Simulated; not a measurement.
The americium ion Am+, 94 electrons, occupied as [Rn] 5f7 7s1.

Calculated with a radial shooting solver on a logarithmic mesh with Libxc functionals: Dirac Kohn-Sham, BLYP, spin-unpolarised, spherical densities, point nucleus; open shells are shared between the two j in proportion to 2j + 1.

Energy parts (hartree):
part                       energy
total                 -30522.0503
kinetic                38183.0901
electron-nucleus      -79504.3086
Hartree                11308.9559
exchange-correlation    -509.7878

Orbitals (lengths in bohr, moments of r in powers of bohr; <r^-3> diverges for s and p1/2; r(max) is where P^2 peaks):
| orbital | occ. | eigenvalue (hartree) | r(max) | <r^4> | <r^-3> | <r> | small-component weight |
|---|---|---|---|---|---|---|---|
| 1s1/2 | 2 | -4606.634 | 0.007638 | 1.641e-07 | - | 0.01299 | 1.38e-01 |
| 2s1/2 | 2 | -871.0388 | 0.04615 | 0.00002191 | - | 0.05371 | 3.27e-02 |
| 2p1/2 | 2 | -840.4809 | 0.03264 | 0.00001243 | - | 0.04332 | 3.28e-02 |
| 2p3/2 | 4 | -675.1043 | 0.04199 | 0.00002483 | 39740 | 0.05398 | 2.73e-02 |
| 3s1/2 | 2 | -222.2424 | 0.1305 | 0.0007789 | - | 0.1401 | 1.13e-02 |
| 3p1/2 | 2 | -208.4104 | 0.1206 | 0.0006576 | - | 0.1314 | 1.12e-02 |
| 3p3/2 | 4 | -169.9785 | 0.1391 | 0.001088 | 9995 | 0.1505 | 9.60e-03 |
| 3d3/2 | 4 | -148.4714 | 0.1067 | 0.0006823 | 1785 | 0.1295 | 9.50e-03 |
| 3d5/2 | 6 | -140.8255 | 0.1115 | 0.0007863 | 1347 | 0.1351 | 9.10e-03 |
| 4s1/2 | 2 | -57.80072 | 0.2900 | 0.01556 | - | 0.3036 | 4.14e-03 |
| 4p1/2 | 2 | -51.52158 | 0.2857 | 0.01573 | - | 0.3015 | 4.03e-03 |
| 4p3/2 | 4 | -41.33885 | 0.3212 | 0.02474 | 2684 | 0.3388 | 3.41e-03 |
| 4d3/2 | 4 | -31.46332 | 0.3084 | 0.02546 | 452.9 | 0.3342 | 3.20e-03 |
| 4d5/2 | 6 | -29.61300 | 0.3185 | 0.02879 | 332.3 | 0.3452 | 3.05e-03 |
| 4f5/2 | 6 | -16.61253 | 0.2688 | 0.02901 | 83.71 | 0.3314 | 2.71e-03 |
| 4f7/2 | 8 | -16.11708 | 0.2731 | 0.03077 | 78.00 | 0.3367 | 2.65e-03 |
| 5s1/2 | 2 | -13.14047 | 0.5973 | 0.2695 | - | 0.6263 | 1.37e-03 |
| 5p1/2 | 2 | -10.64633 | 0.6128 | 0.3195 | - | 0.6492 | 1.27e-03 |
| 5p3/2 | 4 | -8.13947 | 0.6853 | 0.5087 | 657.6 | 0.7292 | 1.05e-03 |
| 5d3/2 | 4 | -4.51000 | 0.7345 | 0.8356 | 92.99 | 0.8092 | 8.50e-04 |
| 5d5/2 | 6 | -4.13745 | 0.7579 | 0.9606 | 67.08 | 0.8373 | 8.01e-04 |
| 5f5/2 | 3 | -0.33665 | 0.9493 | 12.52 | 7.659 | 1.327 | 3.67e-04 |
| 5f7/2 | 4 | -0.29409 | 0.9695 | 15.92 | 6.834 | 1.383 | 3.45e-04 |
| 6s1/2 | 2 | -2.08456 | 1.266 | 6.719 | - | 1.388 | 3.29e-04 |
| 6p1/2 | 2 | -1.36427 | 1.381 | 11.23 | - | 1.557 | 2.60e-04 |
| 6p3/2 | 4 | -0.97412 | 1.590 | 21.48 | 95.74 | 1.821 | 1.89e-04 |
| 7s1/2 | 1 | -0.33408 | 3.254 | 357.6 | - | 3.717 | 4.32e-05 |

The highest occupied level is 5f7/2 at -8.003 eV. The density falls to 0.001 e/bohr^3 at r = 4.55 bohr. For comparison, the ionisation energy in NIST's Atomic Spectra Database is 11.7 eV (semi-empirical). In exact Kohn-Sham theory the highest level is minus the ionisation energy, but local and semilocal functionals leave it too shallow, through self-interaction and a potential that decays too fast; potentials with the right tail come closer. Summed over all electrons, <r^2> = 73.22 bohr^2, which gives a Langevin (diamagnetic) susceptibility term of -58 x 10^-6 cm^3/mol.

Beside tabulated values, note that spin-unpolarised runs miss the spin-polarisation part of the exchange energy of open shells.

Time and hardware: the calculation behind this took 0.22 s (wall time) on one thread (processor not recorded).
